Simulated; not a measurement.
Calculated with an electronic-structure code (gas phase, PBE0-D4/def2-TZVP geometries, no zero-point term in ΔE). CCSD(T)/CBS adds triple-zeta CCSD(T) − MP2 to the extrapolated MP2 energy (def2 sets, frozen cores). Functionals use def2-TZVPP. One conformer a species, not always the lowest.

Reaction (redistribution): `C#C[SiH](O)F` + `CC[SiH](F)[SiH3]` → `C#C[SiH](F)F` + `CC[SiH](O)[SiH3]`

(1) Is it downhill or uphill in electronic energy at CCSD(T)/CBS, and by how much? (An estimate is asked.)

(2) What do these levels give: r2SCAN-D4, PBE, r2SCAN, PBE0, MP2/def2-QZVPP, SCS-MP2/def2-QZVPP? (An estimate is asked.)

Largest T1 diagnostic among the species: 0.013.

## Answers

(1) Computed: Uphill: ΔE = +1.8 kcal/mol.

(2) The program gave: r2SCAN-D4 2.2, PBE 2.5, r2SCAN 2.3, PBE0 2.4, MP2/def2-QZVPP 1.6, SCS-MP2/def2-QZVPP 1.7 kcal/mol.

In def2-TZVPP, CCSD(T) changes the Hartree–Fock value by −0.8 kcal/mol (the triples alone add −0.1 kcal/mol) and MP2 changes it by −0.9 kcal/mol.

Wall-clock times of runs on species here: PBE0-D4/def2-TZVP vibrational analysis (3 runs), 67 s to 4.4 min each. They ran on 2 to 4 threads of Arm Neoverse V1 or Intel Xeon Platinum 8175M (where recorded). Some shared hosts; development build.
